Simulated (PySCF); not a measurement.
In(H)2(Me)(PH3) (CH8InP), SMILES P.[CH3][InH2] (of its parts, which are bonded in the computed structure), neutral, multiplicity 1.

The structure is a stationary point at B3LYP-D3(BJ)/def2-SVP. The structure was generated by enumeration; whether it is a known compound was not checked. The def2 effective core potentials stand for the cores of In; spin–orbit coupling is left out.

Two levels are set side by side: PBE/def2-TZVP (PySCF) and HF/def2-TZVP (PySCF). Same geometry, gas phase. Differences are taken from unrounded values.

| quantity | HF |
|---|---|
| orbital gap (eV) | 11.56 |
| highest occupied level (eV) | -9.71 |
| lowest empty level (eV) | 1.85 |
| dipole moment (D) | 3.41 |
| mean polarisability (bohr³) | 77.5 |

Q: What does PBE give, and how far is it from HF? (The exact figures need the calculation; the answer reports its results.)

A: 
```
quantity                       PBE  PBE minus HF
---------------------------  -----  ------------
orbital gap (eV)              4.80         -6.76
highest occupied level (eV)  -5.93          3.78
lowest empty level (eV)      -1.13         -2.98
dipole moment (D)             3.25         -0.17
mean polarisability (bohr³)   87.4           9.8
```

Without exact exchange PBE keeps part of each electron's self-repulsion, which lifts occupied levels and narrows the gap. PBE's more diffuse valence density responds more strongly to a field. Differences between two approximate levels are no errors against the true value.

Rough cost on one machine, each run with all the roots and properties that it gave: HF against PBE about 1/4.
